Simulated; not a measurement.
Species: U+. Configuration: [Xe] 4f14 5d10 5f3 6s1 6p6 7s2 6d1 (not the ground configuration).

Method: Dirac Kohn-Sham, PBE, spin-unpolarised, spherical densities, finite nucleus; open shells fill j = l - 1/2 first; Fermi nuclear charge, rms radius 5.8571 fm; computed with a radial shooting solver on a logarithmic mesh with Libxc functionals.

Energy parts (eV):
total: -763633.15
kinetic: 933703.12
electron-nucleus: -1968305.16
Hartree: 283975.02
exchange-correlation: -13006.13

Orbitals (lengths in bohr, moments of r in powers of bohr; r(90%) holds 90 % of the orbital's charge):
orbital	occ.	eigenvalue (eV)	r(90%)	<1/r>	<r^4>	small-component weight
1s1/2	2	-115656.9	0.0253	122.4	1.964e-07	1.27e-01
2s1/2	2	-21611.14	0.0895	30.96	0.00002664	3.00e-02
2p1/2	2	-20862.02	0.0775	30.95	0.00001520	3.02e-02
2p3/2	4	-17035.30	0.0910	22.79	0.00002871	2.55e-02
3s1/2	2	-5463.523	0.217	11.27	0.0009473	1.03e-02
3p1/2	2	-5117.777	0.209	11.19	0.0008020	1.03e-02
3p3/2	4	-4236.149	0.235	9.030	0.001275	8.89e-03
3d3/2	4	-3680.112	0.210	8.934	0.0008071	8.79e-03
3d5/2	6	-3501.167	0.217	8.498	0.0009216	8.44e-03
4s1/2	2	-1400.073	0.459	4.831	0.01924	3.73e-03
4p1/2	2	-1243.291	0.462	4.724	0.01957	3.64e-03
4p3/2	4	-1013.469	0.513	3.983	0.02983	3.11e-03
4d3/2	4	-761.4972	0.521	3.803	0.03136	2.90e-03
4d5/2	6	-719.2090	0.536	3.650	0.03524	2.77e-03
4f5/2	6	-388.1563	0.546	3.382	0.03776	2.43e-03
4f7/2	8	-377.1415	0.554	3.325	0.03996	2.38e-03
5s1/2	2	-319.2145	0.943	2.141	0.3494	1.20e-03
5p1/2	2	-258.2395	0.989	2.031	0.4199	1.10e-03
5p3/2	4	-203.9347	1.10	1.757	0.6451	9.24e-04
5d3/2	4	-114.1709	1.26	1.535	1.099	7.33e-04
5d5/2	6	-106.0975	1.30	1.478	1.250	6.93e-04
6s1/2	1	-57.5373	2.07	0.9121	8.105	2.98e-04
6p1/2	2	-39.5995	2.33	0.8118	12.87	2.41e-04
6p3/2	4	-30.2866	2.65	0.6998	21.65	1.88e-04
5f5/2	3	-13.7747	2.22	0.9585	11.48	3.15e-04
5f7/2	0	-12.8726	2.28	0.9351	12.95	3.02e-04
7s1/2	2	-10.4387	5.13	0.3521	300.5	5.09e-05
6d3/2	1	-10.1933	4.03	0.4783	112.8	8.81e-05
6d5/2	0	-9.4732	4.21	0.4565	134.6	8.05e-05

The highest occupied level is 6d3/2 at -10.193 eV. The configuration is held as typed, so some empty levels lie below it. Summed over all electrons, <r^2> = 86.29 bohr^2, which gives a Langevin (diamagnetic) susceptibility term of -68.3 x 10^-6 cm^3/mol.

Time and hardware: the calculation behind this took 0.28 s of wall time on one thread (processor not recorded).
